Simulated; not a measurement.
The numbers below are computed, except where a source is named.
Exchange energies: the exact (Fock) value of the Kohn-Sham orbitals and density-functional approximations, as 100 (|E| - |E exact|)/|E exact|, negative where the magnitude is too small. Species: Cn [Rn] 5f14 6d10 7s2; Xe [Xe]; Sb4+ [Kr] 4d10 5s1. Code: a radial shooting solver on a logarithmic mesh with Libxc functionals. Model: non-relativistic Kohn-Sham, exchange-only PBE, spin-polarised, spherical densities, point nucleus. Every spin shell is full or empty, so the densities are truly spherical. Functionals are evaluated on that one density, not self-consistently.

functional             Cn        Xe      Sb4+
exact (hartree)  -595.188  -178.978  -162.645
LDA                 -3.28     -4.72     -4.86
PBE                 -0.35     -0.44     -0.45
PBEsol              -1.59     -2.22     -2.28
revPBE              -0.29     -0.31     -0.31
RPBE                -0.26     -0.26     -0.25
OPTX                +2.25     +1.28     +1.25
AM05                -3.14     -4.42     -4.52
Tao-Mo              -0.84     -0.83     -0.83
MVS                 0.00     +0.05     +0.07

Time and hardware: 3 timed runs behind this needed 0.29 to 0.53 s of wall time each, on one thread (processor not recorded).
